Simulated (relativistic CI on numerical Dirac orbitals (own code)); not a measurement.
## What each ingredient does to the levels of Rn³⁰⁺

Base calculation: Dirac-Coulomb-Breit CI, separate exchange-only KLI orbitals for each configuration, model QED, unscaled Slater integrals.

Configurations in the expansion (outside the closed core [Ar] 3d10): 4s²4p⁶4d¹⁰4f¹⁰, 4s²4p⁶4d¹⁰4f⁹5s, 4s²4p⁶4d⁹4f¹¹, 4s²4p⁶4d¹⁰4f⁸5s², 4s²4p⁶4d¹⁰4f⁹5p, 4s²4p⁶4d⁸4f¹², 4s²4p⁶4d¹⁰4f⁸5s5p, 4s²4p⁵4d¹⁰4f¹¹, 4s²4p⁶4d⁹4f¹⁰5s, 4s4p⁶4d¹⁰4f¹¹, 4s²4p⁶4d¹⁰4f⁹6s, 4s²4p⁴4d¹⁰4f¹², 4p⁶4d¹⁰4f¹², 4s4p⁶4d⁹4f¹², 4s4p⁵4d¹⁰4f¹². Levels of other configurations are missing.

Variants: (1) only the first configuration. Shifts of the energy above 4s²4p⁶4d¹⁰4f¹⁰ ⁵I8, in cm⁻¹, for the lowest level and the first level of each name with at least 55 % of one term (blank where a level changes its place among those of its configuration and J or its character, or is not in the variant):

| Level | Base | Δ(1) |
| --- | --- | --- |
| 4s²4p⁶4d¹⁰4f¹⁰ ⁵I8 | 0.0 | 0.0 |
| 4s²4p⁶4d¹⁰4f¹⁰ ⁵I7 | 52579.4 | -110.4 |
| 4s²4p⁶4d¹⁰4f¹⁰ ⁵G6 | 93805.7 | +1948.7 |
| 4s²4p⁶4d¹⁰4f¹⁰ ⁵F3 | 99502.8 | +3877.0 |
| 4s²4p⁶4d¹⁰4f¹⁰ ³L9 | 108852.7 | -1149.7 |
| 4s²4p⁶4d¹⁰4f¹⁰ ³M10 | 128021.7 | -2021.8 |
| 4s²4p⁶4d¹⁰4f¹⁰ ³P0 | 143671.2 | +6926.8 |
| 4s²4p⁶4d¹⁰4f¹⁰ ³P1 | 156115.0 | +4812.2 |
| 4s²4p⁶4d¹⁰4f¹⁰ ⁵G4 | 173483.0 |  |
| 4s²4p⁶4d¹⁰4f¹⁰ ⁵D1 | 177405.1 | +5485.8 |
| 4s²4p⁶4d¹⁰4f¹⁰ ³M9 | 180582.1 | -1786.9 |

At this charge energies of transitions that change n are usually good to better than 1 %, and those within a shell (Δn = 0) to a few per cent. Terms inside the open d or f shell come out 10 to 20 % too wide with unscaled integrals.

Ionisation energy from the two ground configurations alone: base 1124.05 eV. The NIST ASD value (theoretical) is 1110 eV.

LS names give the leading component of a level, which can be under half, so a name can repeat, a term be missing and a line seem to break the LS rules.

Of two timed runs behind this, the shorter took 0.18 s of wall time and the longer 27 s, on one thread (processor not recorded).
